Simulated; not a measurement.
Start from `CS(=O)(=O)c1ccccc1` and change one atom or group to get `Oc1ccccc1`.

PBE0-D4/def2-TZVP geometries, multiplicity 1. Each molecule was computed in one conformer, which needn't be the lowest.

| property | `CS(=O)(=O)c1ccccc1` |
| --- | --- |
| HOMO energy (PBE0/def2-TZVPP) / eV | -7.96 |
| size of the dipole moment (PBE/def2-TZVPP) / D | 4.62 |
| HOMO energy (ωB97M-V/def2-TZVPP) / eV | -10.06 |
| LUMO energy (ωB97M-V/def2-TZVPP) / eV | 0.67 |
| size of the dipole moment (ωB97M-V/def2-TZVPP) / D | 4.91 |
| size of the dipole moment (B3LYP/def2-TZVPP) / D | 4.90 |

Q: Give the same properties after the change, and the shifts. (Best estimate.)

A: The calculation gave: 
| property | `Oc1ccccc1` | shift |
| --- | --- | --- |
| HOMO energy (PBE0/def2-TZVPP) / eV | -6.53 | 1.43 |
| size of the dipole moment (PBE/def2-TZVPP) / D | 1.28 | -3.34 |
| HOMO energy (ωB97M-V/def2-TZVPP) / eV | -8.61 | 1.45 |
| LUMO energy (ωB97M-V/def2-TZVPP) / eV | 1.76 | 1.09 |
| size of the dipole moment (ωB97M-V/def2-TZVPP) / D | 1.30 | -3.61 |
| size of the dipole moment (B3LYP/def2-TZVPP) / D | 1.29 | -3.61 |

With PBE0 the HOMO rises by 1.43 eV and the LUMO rises by 1.07 eV, so the gap narrows by about 0.36 eV. PBE moves the HOMO by 1.36 eV and ωB97M-V by 1.45 eV. Dipoles are sizes alone; their direction can turn.

B3LYP here is the variant with VWN-RPA as its local correlation; programs differ in this.

Positive LUMOs are unbound, so they and the gaps depend on the basis.

Wall-clock times of runs on species here (13 to 18 atoms): wB97M-V/def2-TZVPP single point (2 runs), 3.9 to 4.3 s each on one NVIDIA H100 GPU, with 2 to 4 threads; PBE0-D4/def2-TZVP vibrational analysis, 74 s on one NVIDIA H100 GPU, with 2 threads. The processor was AMD EPYC 7R13. The hosts and some GPUs were shared with other jobs. The program was a development build.
